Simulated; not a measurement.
Reactions of H₈N₂OSi₂, SMILES `N[SiH2][SiH](N)O`.

Program: an electronic-structure code. Geometries: PBE0-D4/def2-TZVP. ΔE: electronic, gas phase. CCSD(T)/CBS adds triple-zeta CCSD(T) − MP2 to the extrapolated MP2 energy (def2 sets, frozen cores). This one scheme is used for every species, atoms too. For atomizations the MP2-based limit and the directly extrapolated one differ by several kJ/mol either way, and by 10 to 25 for some Ge, Se and Sn compounds, so smaller differences from it don't rank the levels. Functionals use def2-TZVPP. Open shells (•) are unrestricted, without spin–orbit coupling. Spin–orbit coupling would lower the free atoms: a little for O, Si. One conformer a species, not always the lowest.

```json
{"reaction": "`N[SiH2][SiH](N)O` + `[SiH3]S` → `N[SiH](O)S[SiH3]` + `N[SiH3]`", "CCSD(T)/CBS(def2) (kcal/mol)": "-22.4"}
{"reaction": "`N[SiH2][SiH](N)O` + SiH₄ → `N[SiH](O)[SiH2][SiH3]` + NH₃", "CCSD(T)/CBS(def2) (kcal/mol)": "6.0"}
{"reaction": "`N[SiH2][SiH](N)O` + `N[SiH2]N` → `N[SiH2]N[SiH](N)O` + `N[SiH3]`", "CCSD(T)/CBS(def2) (kcal/mol)": "-25.9"}
{"reaction": "`N[SiH2][SiH](N)O` + `C=N` → `C=N[SiH](N)O` + `N[SiH3]`", "CCSD(T)/CBS(def2) (kcal/mol)": "?"}
{"reaction": "`N[SiH2][SiH](N)O` → 8 H• + 2 N• + O• + 2 Si•", "CCSD(T)/CBS(def2) (kcal/mol)": "1065.7"}
{"reaction": "`N[SiH2][SiH](N)O` → `N[Si](N)(O)[SiH3]`", "CCSD(T)/CBS(def2) (kcal/mol)": "-9.0"}
{"reaction": "`N[SiH2][SiH](N)O` + H₂ → `N[SiH2][SiH2]N` + H₂O", "CCSD(T)/CBS(def2) (kcal/mol)": "19.5"}
{"reaction": "`N[SiH2][SiH](N)O` + CH₄ → `C[SiH](N)[SiH2]N` + H₂O", "CCSD(T)/CBS(def2) (kcal/mol)": "?"}
{"reaction": "`N[SiH2][SiH](N)O` + H–F → `N[SiH](O)F` + `N[SiH3]`", "CCSD(T)/CBS(def2) (kcal/mol)": "?"}
{"reaction": "`N[SiH2][SiH](N)O` → `N[SiH2]N` + `O[SiH]`", "CCSD(T)/CBS(def2) (kcal/mol)": "40.7"}
```

(1) Fill in the missing values. (Estimate.)

Largest T1 diagnostic: 0.016, for `O[SiH]`.

## Answers

(1) The calculation gave: `N[SiH2][SiH](N)O` + `C=N` → `C=N[SiH](N)O` + `N[SiH3]`: -16.5 kcal/mol; `N[SiH2][SiH](N)O` + CH₄ → `C[SiH](N)[SiH2]N` + H₂O: +24.9 kcal/mol; `N[SiH2][SiH](N)O` + H–F → `N[SiH](O)F` + `N[SiH3]`: -42.6 kcal/mol.

Wall times of runs on species here (2 to 15 atoms): PBE0-D4/def2-TZVPP single point (20 runs), 0.05 to 4.4 s each on 2 to 4 threads, plus one NVIDIA H100 GPU for 4 of the runs; CCSD(T)/def2-TZVPP single point (20 runs), 0.1 s to 3.7 min each on 2 to 4 threads, plus one NVIDIA H100 GPU for 6 of the runs; PBE0-D4/def2-TZVP vibrational analysis (15 runs), 0.15 s to 2.8 min each on 2 to 4 threads; PBE0-D4/def2-TZVP relaxation (20 runs), 0.15 to 78 s each on 2 to 4 threads, plus one NVIDIA H100 GPU for 4 of the runs. They ran on various AMD EPYC, Arm Neoverse and Intel Xeon processors (where recorded). Some hosts and some GPUs were shared, and the program was a development build.
